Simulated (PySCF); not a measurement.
H$_{5}$GaOSi (SMILES [SiH3][O][GaH2]), singlet, at a GFN2-xTB geometry (such geometries of metal compounds can be far from the true shape); PySCF with HF/6-31G, IEF-PCM(water).

Starting point, a job that works:

Here is a job for PySCF.
```python
from pyscf import gto, scf, solvent

mol = gto.M(
    atom='''
Ga   -0.187646    0.213614    1.189501
H    -1.597964    0.694745    1.605508
H     1.008287   -0.019575    2.142998
O     0.074018   -0.091166   -0.490519
Si    0.330367   -0.373704   -2.086782
H     1.101518    0.765573   -2.589745
H    -0.987342   -0.470237   -2.717900
H     1.075243   -1.631369   -2.176304
''',
    basis='6-31g',
    charge=0,
    spin=0,
    verbose=3,
)

mf = scf.RHF(mol)
mf = mf.PCM()
mf.with_solvent.method = 'IEF-PCM'
mf.with_solvent.eps = 78.3553
mf.kernel()
```

It converges to -2289.58141 Eh.

Edit:
```diff
 mf = scf.RHF(mol)
-mf = mf.PCM()
-mf.with_solvent.method = 'IEF-PCM'
-mf.with_solvent.eps = 78.3553
+mf.PCM()
 mf.kernel()
```

What does the program do after this edit?

mf.PCM() returns a new object, which wasn't kept. The run ends without an error, but with the wrong result: -2289.57529 Eh against -2289.58141 Eh for the correct input (3.84 kcal/mol).

Edit:
```diff
 mf.with_solvent.method = 'IEF-PCM'
-mf.with_solvent.eps = 78.3553
+mf.with_solvent.eps = 'water'
 mf.kernel()
```

Predict the outcome of the edited job.

Eps was given the solvent's name. The run stops with an error: `TypeError: unsupported operand type(s) for -: 'str' and 'float'`.
